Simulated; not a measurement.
Gas-phase electronic energies from the program, PBE0-D4/def2-TZVP geometries. CBS: MP2 limit from def2 TZ/QZ plus the TZ coupled-cluster correction, frozen cores. This one scheme is used for every species. Functionals use def2-TZVPP. One conformer a species, not always the lowest.

`NB(O)C=O` + CH₄ → `CB(O)C=O` + NH₃  (formal exchange of groups at a B–N bond)

Task: Is it downhill or uphill in electronic energy at CCSD(T)/CBS, and by how much? (Estimate.)

Result: The calculation gave: Uphill: ΔE = +24.4 kcal/mol.

Task: What do these levels give: ωB97M-V, r2SCAN, LC-ωPBE, CCSD/def2-TZVPP, SCS-MP2/def2-QZVPP, CCSD/CBS(def2)? (An estimate is asked.)

Result: the program gave: ωB97M-V 24.9, r2SCAN 25.6, LC-ωPBE 25.0, CCSD/def2-TZVPP 24.9, SCS-MP2/def2-QZVPP 25.2, CCSD/CBS(def2) 24.7 kcal/mol.

Largest T1 diagnostic among the species: 0.015.

From BLYP to BHLYP (50 % exact exchange), in def2-TZVPP and without D4, ΔE moves by +0.9 kcal/mol. Leaving LDA and LC-ωPBE aside and taking each functional with its dispersion term where it has one, the values, not all of them listed here, spread over 2.2 kcal/mol, from revPBE-D4 to BHLYP-D4. LDA lies +0.8 kcal/mol from PBE without D4.

Wall times of runs on species here (4 to 10 atoms): revPBE-D4/def2-TZVPP single point (4 runs), 0.25 to 2.3 s each; PBE0-D4/def2-TZVP vibrational analysis (4 runs), 1.7 s to 2.6 min each. They ran on 2 to 4 threads of AMD EPYC 7R13 or Arm Neoverse V2 (where recorded). Some hosts were shared, and the program was a development build.
